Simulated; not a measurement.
Species: Fr XVI. Configuration: [Xe] 4f14 5d4. Calculated with a radial shooting solver on a logarithmic mesh with Libxc functionals: scalar-relativistic Kohn-Sham, PBEsol, spin-polarised, spherical densities, finite nucleus; open shells are filled with parallel spins first (spin-orbit coupling, left out, can overturn this in heavy ions); Fermi nuclear charge, rms radius 5.6951 fm.

Normalised radial functions P(r) = r R(r), r in bohr:

```
   r/bohr * 4f up, o 5p down, + 5d up (the largest magnitude, 1.66, reaches the edge; | marks zero, & curves that meet)
0.0007654                             &
0.0008839                             &
 0.001013                             &
  0.00117                             &
 0.001351                             &
 0.001547                             &
 0.001787                             &
 0.002048                             &
 0.002365                             &
 0.002709                             &
 0.003129                             &
 0.003613                             &o
  0.00414                             &o
 0.004781                             &o
 0.005477                             &o
 0.006326                             &o
 0.007306                             & o
  0.00837                             & o
 0.009666                             & o
  0.01107                             &  o
  0.01279                             &  o
  0.01477                             &   o
  0.01692                             *+   o
  0.01954                             *+   o
  0.02239                             *+    o
  0.02586                             *+    o
  0.02963                             * +   o
  0.03421                             * +   o
  0.03951                             *  +  o
  0.04527                             |*  +o
  0.05228                             |* o +
   0.0599                             |o*   +
  0.06917                            o|  *   +
  0.07989                         o   |   *   +
  0.09153                      o      |    *  +
   0.1057                     o       |      *+
   0.1211                    o        |     +   *
   0.1399                     o       |   +        *
   0.1602                        o    |+              *
   0.1851                          +  o                  *
   0.2137                       +     |     o                *
   0.2448                   +         |         o              *
   0.2828                  +          |            o             *
    0.324                  +          |           o              *
   0.3741                     +       |       o                 *
   0.4321                          +  |o                     *
    0.495                      o      |  +                *
   0.5717              o              |         +     *
    0.655         o                   |           *  +
   0.7564       o                     |       *          +
   0.8736        o                    |    *              +
    1.001            o                |  *               +
    1.156                 o           | *            +
    1.324                      o      |*         +
    1.529                         o   *      +
    1.752                           o *   +
    2.024                            o* +
    2.337                             &+
    2.677                             &
    3.092                             &
    3.543                             &
    4.091                             &
```

4f up: eigenvalue -524.31 eV, 0 radial nodes, <r> = 0.393 bohr, 90 % of the charge inside 0.613 bohr. 5p down: eigenvalue -402.19 eV, 3 radial nodes at r = 0.0642, 0.184, 0.439 bohr, <r> = 0.802 bohr, 90 % of the charge inside 1.13 bohr. 5d up: eigenvalue -311.82 eV, 2 radial nodes at r = 0.168, 0.465 bohr, <r> = 0.911 bohr, 90 % of the charge inside 1.30 bohr.

Cost: the run behind this took 0.29 s of wall time on one thread (processor not recorded).
